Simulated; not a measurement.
All-electron atom: the holmium ion Ho3+ in [Xe] 4f8 5f2 (not the ground configuration). All-electron calculation, Dirac Kohn-Sham, RPBE, spin-unpolarised, spherical densities, finite nucleus; open shells fill j = l - 1/2 first; Fermi nuclear charge, rms radius 5.2022 fm. Program: a radial shooting solver on a logarithmic mesh with Libxc functionals.

Radial electron density D(r) = 4 pi r^2 rho(r):

```
   r/bohr * D(r) (the largest magnitude, 120, reaches the edge; | marks zero)
0.0008725 | *
 0.001192 |  *
 0.001615 |    *
 0.002207 |       *
 0.002991 |           *
 0.004086 |                 *
 0.005538 |                        *
 0.007566 |                                *
  0.01025 |                                       *
  0.01401 |                                          *
  0.01898 |                                        *
  0.02573 |                                     *
  0.03515 |                                       *
  0.04764 |                                                *
  0.06508 |                                                      *
   0.0882 |                                               *
   0.1205 |                                         *
   0.1633 |                                                *
   0.2231 |                                         *
   0.3024 |                       *
   0.4131 |                       *
   0.5598 |                       *
   0.7648 |            *
    1.036 |      *
    1.416 |   *
    1.919 |*
    2.622 *
    3.553 *
    4.854 *
    6.579 *
    8.988 *
```

D(r) has 4 maxima, at r = 0.0143, 0.0640, 0.177, 0.481 bohr, and minima at 0.0279, 0.117, 0.344 bohr, inside which lie 2.02, 11.20, 29.43 electrons.

Timing: the calculation behind this took 0.23 s of wall time on one thread (processor not recorded).
